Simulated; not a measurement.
Candidate structures and what became of them. [H4NSi]−. Multiplicity 1 throughout.

Atoms are numbered as in this geometry, which each start damages in one way:

```xyz
6

N      1.1872    -0.5625    -0.3854
Si    -0.3091     0.0120    -0.0050
H      1.9709    -0.0691     0.0455
H     -0.8267    -0.0315     1.4324
H     -1.3186    -0.8036    -0.7535
H     -0.7036     1.4548    -0.3340
```
Charge -1, spin multiplicity 1.

Level of theory: PBE/def2-TZVPD, restricted as run.

|  | start | first stationary point | final structure | point group | ΔE (kcal/mol) |
|---|---|---|---|---|---|
| A | every atom displaced at random, sigma 0.20 A | minimum | same bonds | Cs | 0.0 |
| B | every atom displaced at random, sigma 0.40 A | minimum | same bonds | Cs | 0.0 |
| C | every atom displaced at random, sigma 0.30 A | minimum | same bonds | Cs | 0.0 |
| D | bond Si2-H5 stretched by 1.4 A | minimum | same bonds | Cs | 0.0 |
| E | all coordinates scaled by 0.88 | minimum | same bonds | Cs | 0.0 |
| F | bond Si2-H6 stretched by 1.4 A | minimum | same bonds | Cs | 0.0 |
| G | every atom displaced at random, sigma 0.10 A | minimum | same bonds | Cs | 0.0 |
| H | positions of N1 and Si2 exchanged | minimum of the loosely bound pieces | complex of H2NSi + H2 (closest contact N···H 2.2 Å, total charge -1), [H]/N=[Si-]\[H].[H][H] | Cs | 27.7 |
| I | all coordinates scaled by 1.25 | minimum | same bonds | Cs | 0.0 |

ΔE is the electronic energy of the final structure above the lowest one found. Bonds are judged by distance (1.2 times the sum of covalent radii, 1.32 for bridging hydrogen, 1.5 where pieces are held stiffly; atoms across a flat four-ring of two O, N, S or halogen bridges, and doubly bridged s-block atoms, are not joined). A few starts can't show that the lowest structure is among them.
H: Which piece holds the charge is not read from the run.
H: Distances between the pieces and their soft modes are only loosely converged.
